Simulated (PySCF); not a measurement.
C$_{2}$H$_{10}$BNSi, singlet, at a GFN2-xTB geometry; PBE/6-31G, COSMO(dimethylsulfoxide) in PySCF.

PySCF was given this input:
```python
from pyscf import gto, scf, dft, solvent

mol = gto.M(
    atom='''
Si    1.74588698   -0.14303135    0.72007802
N     0.47985452   -0.31670950   -0.46146530
B    -0.87292474    0.05710007   -0.40744939
C    -1.82611909   -0.22083958   -1.64638911
C    -1.43283891    0.74389389    0.90708133
H     1.35965925   -0.80617414    1.96784467
H     2.91338690   -0.79499246    0.12081859
H     2.01447182    1.27774693    0.96331226
H     0.77283390   -0.75995722   -1.32054782
H    -2.71249657   -0.77567205   -1.34319217
H    -2.18614511    0.71629890   -2.06926417
H    -1.34885629   -0.77775448   -2.45109266
H    -0.76941196    1.52813323    1.26595729
H    -1.50438462    0.01177993    1.71054918
H    -2.42208517    1.17617046    0.77787308
''',
    basis='6-31g',
    verbose=3,
)

mf = dft.RKS(mol)
mf.xc = 'pbe'
mf = mf.PCM()
mf.with_solvent.method = 'COSMO'
mf.with_solvent.eps = 46.826
mf.kernel()
mf.analyze()
```

Output, abridged (the charges that `analyze()` prints under the Mulliken heading are populations of meta-Löwdin orthogonalised orbitals, not plain Mulliken charges):

```
WARN: PCM is an experimental feature. It is still in testing.
Features and APIs may be changed in the future.

converged SCF energy = -450.914769628011
**** MO energy ****
MO #1   energy= -65.4155736537275  occ= 2
MO #2   energy= -13.9724871786625  occ= 2
MO #3   energy= -9.84312326810382  occ= 2
MO #4   energy= -9.84297204812866  occ= 2
MO #5   energy= -6.48083613077605  occ= 2
MO #6   energy= -5.07009361473719  occ= 2
MO #7   energy= -3.48132645029471  occ= 2
MO #8   energy= -3.47975726293261  occ= 2
MO #9   energy= -3.47934200942072  occ= 2
MO #10  energy= -0.770417132964638 occ= 2
MO #11  energy= -0.621988153728346 occ= 2
MO #12  energy= -0.600179294401262 occ= 2
MO #13  energy= -0.500828032894624 occ= 2
MO #14  energy= -0.441048692043458 occ= 2
MO #15  energy= -0.372755494442315 occ= 2
MO #16  energy= -0.357341315417157 occ= 2
MO #17  energy= -0.35375802773694  occ= 2
MO #18  energy= -0.328251195228851 occ= 2
MO #19  energy= -0.320412496906523 occ= 2
MO #20  energy= -0.318389719687985 occ= 2
MO #21  energy= -0.311052966713904 occ= 2
MO #22  energy= -0.286037599542214 occ= 2
MO #23  energy= -0.242930047968304 occ= 2
MO #24  energy= -0.229072245640755 occ= 2
MO #25  energy= 0.00993734401095765 occ= 0
MO #26  energy= 0.0105136646982877 occ= 0
MO #27  energy= 0.0627046878736912 occ= 0
MO #28  energy= 0.0850546014876925 occ= 0
MO #29  energy= 0.0963863800691063 occ= 0
MO #30  energy= 0.0995585317458043 occ= 0
MO #31  energy= 0.111293524369871  occ= 0
MO #32  energy= 0.14496082065205   occ= 0
 ** Mulliken atomic charges  **
charge of    0Si =      0.44178
charge of    1N =     -0.45207
charge of    2B =      0.12766
charge of    3C =     -0.43934
charge of    4C =     -0.44843
charge of    5H =     -0.06324
charge of    6H =     -0.05142
charge of    7H =     -0.06521
charge of    8H =      0.24056
charge of    9H =      0.12167
charge of   10H =      0.12405
charge of   11H =      0.10505
charge of   12H =      0.11785
charge of   13H =      0.12671
charge of   14H =      0.11437
Dipole moment(X, Y, Z, Debye):  1.02315, -0.51829, -0.47013
```
